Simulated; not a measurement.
Basis-set extrapolation for CH5BN2O, SMILES `NB/N=C/O` (PBE0-D4/def2-TZVP geometry, frozen core, the Gaussian-basis code of the program). Multiplicity 1, RHF reference.

```csv
,def2-TZVPP,def2-QZVPP
HF,-249.400203,-249.411946
MP2 correlation,-0.904916,-0.970329
CCSD(T) correlation,-0.967698,not run
```

Energies in hartree. Use E(X) = E(∞) + A·exp(−7.88·√X) for Hartree–Fock and E(X) = E(∞) + B·X^(−2.97) for correlation, with X = 3 and 4, and add CCSD(T) minus MP2 of the smaller set to the MP2 limit.

**Question.** What is the CCSD(T) energy at the basis-set limit?

**Answer.** HF limit: -249.411946 + (-0.011743) × 0.13774 = -249.41356. MP2 limit: -0.970329 + (-0.065413) × 0.74074 = -1.01878. Higher-order term: -0.967698 − (-0.904916) = -0.06278. Total: -250.49512 hartree, 334.0 kJ/mol below CCSD(T)/def2-TZVPP.

Wall-clock times of runs on this molecule (10 atoms): PBE0-D4/def2-TZVPP single point, 3.6 s; PBE0-D4/def2-TZVP vibrational analysis, 2.7 min. They ran on 2 threads of Arm Neoverse V1. The hosts were shared, and the program was a development build.
